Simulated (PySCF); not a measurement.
Compound: C5H12Si.
Structure used (PBE0-D3(BJ)/def2-SVP), in Å, numbered top down from 1:
```xyz
18
C5H12Si angstrom
C     -1.8992    1.5669   -0.5086
C     -1.0198    0.3720   -0.2951
C     -1.3655   -0.5241    0.8664
C      0.0213    0.1147   -1.1048
C      0.9795   -1.0248   -0.9655
Si     2.5205   -0.4966    0.0006
H     -2.9485    1.2631   -0.6666
H     -1.8967    2.2238    0.3784
H     -1.5809    2.1624   -1.3761
H     -1.6142   -1.5453    0.5317
H     -2.2314   -0.1431    1.4259
H     -0.5277   -0.6148    1.5768
H      0.2220    0.8167   -1.9226
H      1.3117   -1.3882   -1.9522
H      0.5291   -1.8853   -0.4448
H      3.4964   -1.6271    0.1123
H      3.1944    0.6443   -0.6919
H      2.1392   -0.0576    1.3778
```

Linear response at wB97X-D/def2-SVPD (PySCF, frozen core in the response, non-relativistic).

Static isotropic polarisability: 92.11 au (13.65 Å³), principal values 76.9, 84.4, 115.0 au.

Question: What is the polarisability at 1064 nm and at the sodium D line?

Answer: 93.05 au at 1064 nm (+1.0 %), 95.29 au at 589.3 nm (+3.5 %). The rise at 589.3 nm is 3.40 times that at 1064 nm; a pure ω² law gives 3.26. The lowest singlet lies at 196 nm, shorter than both wavelengths.

Question: What is the isotropic C6 coefficient between two such molecules, C6 = (3/π)∫α(iω)² dω?

Answer: 3195 au (Eh·bohr⁶) by a ten-point quadrature over imaginary frequencies, which is 1910 eV·Å⁶ or 184 J·nm⁶/mol.

Question: Which effective excitation energy ω̄ makes London's formula C6 = (3/4)α²ω̄ exact here?

Answer: ω̄ = 4·C6/(3α²) = 0.502 Eh = 13.7 eV. A one-pole form α(ω) = α/(1 − ω²/ω̄²) fitted to the 1064 nm value gives 11.6 eV. London's choice of the ionisation energy (8.35 eV, ΔSCF at the same level) gives C6 = 1950 au, 39 % too low.

Question: The lowest 6 singlets have (eV, f): 6.34, 0.077; 6.50, 0.391; 7.09, 0.020; 7.37, 0.011; 7.41, 0.006; 7.69, 0.001. What share of the static polarisability do they carry in the sum over states α = Σ f/ω²?

Answer: 8.81 au, 9.6 % of α; the largest term, 6.85 au, is that of the state at 6.50 eV. Their oscillator strengths add up to 0.51. Higher states carry the rest.

Question: What n − 1 at the D line would an ideal gas of it have at 273.15 K and 1 atm (2.6868 × 10¹⁹ cm⁻³), by n − 1 = 2π·N·α′?

Answer: 23.84 × 10⁻⁴, a formal value whether or not that pressure can be reached.

Question: How many electrons N does the Slater–Kirkwood formula C6 = (3/4)·√N·α^(3/2) need to give this C6?

Answer: N = (4·C6/3)²/α³ = 23.2; the species has 56 electrons in all.

Question: What three-body coefficient follows from the one-pole estimate C9 = (3/4)·α·C6?

Answer: 221000 au. This is an estimate from the two numbers above, not a computed integral.

Question: How anisotropic is the static polarisability, by Δα² = ½[(α1 − α2)² + (α2 − α3)² + (α3 − α1)²]?

Answer: Δα = 35.0 au, or 0.38 of the isotropic value.

Question: What molar refraction at the D line follows from R = (4π/3)·N_A·α′, with α′ the polarisability volume?

Answer: α′ = 14.12 Å³ gives R = 35.62 cm³/mol, for isolated, non-vibrating species.

One conformer stands for the species.

The pairwise dispersion term of wB97X-D wasn't added to the energies; at a given geometry it leaves orbitals and properties as they are.

Of two timed runs behind this (TDDFT wB97X-D/def2-SVPD; inputs of 18 atoms), the shorter took 75 s of wall time and the longer 85 s, on one thread (processor not recorded).
